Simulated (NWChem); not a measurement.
Species: AlH2SCl3; SMILES of its parts S.[Cl][Al]([Cl])[Cl]

```xyz
7

Al     0.1536    -0.3145     0.0780
Cl    -1.4383    -1.4482    -0.7089
Cl     0.1750    -0.0087     2.1683
Cl     2.0175    -0.3659    -0.9028
S     -0.5948     1.9398    -0.6870
H     -1.6200     2.0818     0.1850
H      0.2538     2.6672     0.0762
```
Atoms are numbered in this order, from 1.

All runs: NWChem. Pople sets run with spherical d functions. Geometry: optimised at PBE0/def2-SVP. B3LYP is NWChem's, with the RPA form of VWN correlation. Atomic charges in e: unrestrained fits to the electrostatic potential beside Mulliken populations; buried atoms are poorly determined by the fit.

For level B3LYP/def2-SVP:

```yaml
ESP Al1: 0.59
Mulliken Al1: 0.64
Mulliken S5: 0.00
```

Estimate the same quantities for level Hartree-Fock/6-31G*.


| Item | Result |
|---|---|
| ESP Al1 | 0.90 |
| Mulliken Al1 | 0.85 |
| Mulliken S5 | -0.15 |
